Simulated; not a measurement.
One elementary step

Start structure (BSiNH₆F₂, singlet), relaxed at PBE0-D4/def2-TZVP:

```json
{"atom": "B1", "x (Å)": "0.0267", "y (Å)": "0.6020", "z (Å)": "-1.5048"}
{"atom": "N2", "x (Å)": "1.3346", "y (Å)": "1.0553", "z (Å)": "-1.6491"}
{"atom": "F3", "x (Å)": "-0.3098", "y (Å)": "-0.6448", "z (Å)": "-1.8237"}
{"atom": "F4", "x (Å)": "-0.9342", "y (Å)": "1.4021", "z (Å)": "-1.0514"}
{"atom": "H5", "x (Å)": "0.3788", "y (Å)": "-0.3265", "z (Å)": "1.1901"}
{"atom": "Si6", "x (Å)": "-0.7652", "y (Å)": "-0.9750", "z (Å)": "1.8825"}
{"atom": "H7", "x (Å)": "2.0736", "y (Å)": "0.4659", "z (Å)": "-1.9857"}
{"atom": "H8", "x (Å)": "1.6085", "y (Å)": "1.9906", "z (Å)": "-1.4102"}
{"atom": "H9", "x (Å)": "-1.0530", "y (Å)": "-0.2350", "z (Å)": "3.1375"}
{"atom": "H10", "x (Å)": "-1.9591", "y (Å)": "-0.9581", "z (Å)": "1.0040"}
{"atom": "H11", "x (Å)": "-0.4008", "y (Å)": "-2.3766", "z (Å)": "2.2109"}
```

The step: BNH₂F₂ ([NH2][B]([F])[F]) + SiH₄ → BSiH₃F₂ ([F][B]([F])[SiH3]) + NH₃ (still joined by a long B–N bond); bonds formed: B1–Si6, N2–H5; bonds broken: H5–Si6; bonds weakened to dative contacts: B1–N2. Computed with an electronic-structure code (basis: def2-TZVPP and def2-QZVPP); correlated methods freeze the cores. Extrapolation: Hartree–Fock as exp(−7.88 √X), correlation as X^−2.97. Energies below are by CCSD(T) at an estimated basis limit (MP2 extrapolated from triple and quadruple zeta, plus CCSD(T) − MP2 in triple zeta).

(1) What are the electronic barrier and the energy of the step, from the start structure to the end structure? (An estimate is asked for; the value comes from the calculation.)

The T1 diagnostic stays at or below 0.013. The start structure is not quite a true minimum (one mode of 32i cm⁻¹).

Results:

(1) By the calculation: Barrier 58.25 kcal/mol; step energy 16.43 kcal/mol (uphill); reverse barrier, their difference, 41.82 kcal/mol. Barrier and step energy count from the start structure, the reverse barrier from the end structure.

The saddle point: One imaginary mode of 1456i cm⁻¹.
| pair | start (Å) | saddle (Å) | end (Å) |
| --- | --- | --- | --- |
| B1–Si6 | 3.82 | 2.37 | 2.06 |
| N2–H5 | 3.30 | 1.31 | 1.02 |
| B1–N2 | 1.39 | 1.54 | 1.67 |
| H5–Si6 | 1.49 | 1.90 | 3.21 |

Zero-point energy (harmonic, PBE0-D4): ZPE is 43.14 kcal/mol at the start and 42.05 kcal/mol at the saddle, so the barrier goes from 58.25 to 57.17 kcal/mol.

Labels in which every atom is bracketed show which atoms are joined, not bond orders.

For scale, one of the runs: CCSD(T)/def2-TZVPP, 250 basis functions, launched by `dft run in.yaml --threads 8 --pin off --events-out ev --progress --plain --max-ram 19148MiB`. The run took 2.1 min on 8 CPU threads of an AMD EPYC 7R43 (shared host), with 5.6 GiB of host memory at its peak.
